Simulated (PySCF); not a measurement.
Structure problem from calculated spectra and properties.

Formula: C3H6OSi.

| Property | Result |
| --- | --- |
| Triplet | lowest triplet excitation (Tamm–Dancoff): 3.84 eV [TDA CAM-B3LYP/def2-SVPD] |
| UV, strongest line | among the 8 lowest singlet transitions: S2 at 5.85 eV (212 nm, f = 0.104) [TDDFT CAM-B3LYP/def2-SVPD] |
| NMR, other nuclei | isotropic shieldings of nuclei other than C and H, by class: 235 (1 O), 334 (1 Si) ppm [GIAO PBE0/pcSseg-1] |
| XPS | Si2p3/2 107.5, C1s 289.6, C1s 290.7, C1s 291.7, O1s 537.7, Si1s 1847.3 eV [ΔSCF SCAN, pcX-2 on the ionised atom, pcseg-1 elsewhere, spin-free X2C, 2p3/2 from a spin–orbit splitting computed afterwards within the 2p shell] |
| Rotational structure | rotational constants A, B, C: 8.053, 3.466, 2.536 GHz [GFN2-xTB] |
| 13C NMR | chemical shifts (computed TMS as zero) by class: 168.7 (1 C), 125.3 (1 C), 15.4 (1 C) ppm [GIAO PBE0/pcSseg-1] |
| Dipole | 1.69 D [CAM-B3LYP/def2-SVPD] |
| Polarisability | 61.6 au [CAM-B3LYP/def2-SVPD] |
| 1H NMR | chemical shifts (computed TMS as zero) by class: 7.34 (1 H), 5.71 (2 H), 1.78 (3 H) ppm [GIAO PBE0/pcSseg-1] |

Electronic properties: PySCF, gas phase, density fitting. Levels stand in brackets. Geometry: GFN2-xTB; no solvent, vibrations or thermal averaging. Each NMR value is the plain mean over a class of atoms that symmetry, rotation or inversion makes alike.

Problem. What is the compound? Reason from the data.

Solution. Numbering: `[CH3:1][C:2]1=[CH:3][O:4][SiH2:5]1`. Its formula, C3H6OSi, gives 2 degrees of unsaturation: 1 ring and 1 π bond in the structure found. 3 carbons fall into 3 classes; from least to most shielded: vinylic carbon bearing oxygen [C3] (168.7 ppm), fully substituted alkene carbon [C2] (125.3 ppm), allylic carbon [C1] (15.4 ppm). Hydrogen classes from least to most shielded: 1 H on a vinylic carbon bearing oxygen, C3 (7.34 ppm), 2 H on an oxygen-bound silicon, Si5 (5.71 ppm), 3 H on an allylic carbon, C1 (1.78 ppm). The other shieldings belong to: 235 ppm, silyl ether oxygen [O4]; 334 ppm, oxygen-bound silicon [Si5]. The core levels belong to: Si2p3/2 107.5 eV, oxygen-bound silicon [Si5]; C1s 289.6 eV, fully substituted alkene carbon [C2]; C1s 290.7 eV, allylic carbon [C1]; C1s 291.7 eV, vinylic carbon bearing oxygen [C3]; O1s 537.7 eV, silyl ether oxygen [O4]; Si1s 1847.3 eV, oxygen-bound silicon [Si5]. The hole state at 291.7 eV has ⟨S²⟩ = 0.83 against 0.75, so that value is less sure. The optimised geometry has point group Cs and is an asymmetric top. Structure: `CC1=CO[SiH2]1`. Computed isomers that give other values at the same levels: `CC#C[SiH2]O` (13C chemical shifts (computed TMS as zero) by class: 112.0 (1 C), 86.5 (1 C), 5.9 (1 C) ppm); `O[SiH2]C1C=C1` (13C chemical shifts (computed TMS as zero) by class: 117.2 (2 C), 2.9 (1 C) ppm); `C=C[SiH2]C=O` (13C chemical shifts (computed TMS as zero) by class: 243.5 (1 C), 148.2 (1 C), 136.3 (1 C) ppm). The assignments are read from this structure; whether some other isomer fits the data as well wasn't checked.

Timing: 6 timed runs behind this (inputs of 11 atoms) took 8.4 to 45 s of wall time each (median 13 s), on one thread of various Arm Neoverse and Intel Xeon processors. Among them: PBE0/pcSseg-1 NMR shielding (4 runs), 8.4 to 14 s each; TDDFT CAM-B3LYP/def2-SVPD, 27 s. This isn't a like-for-like benchmark. The hosts were shared with other jobs.
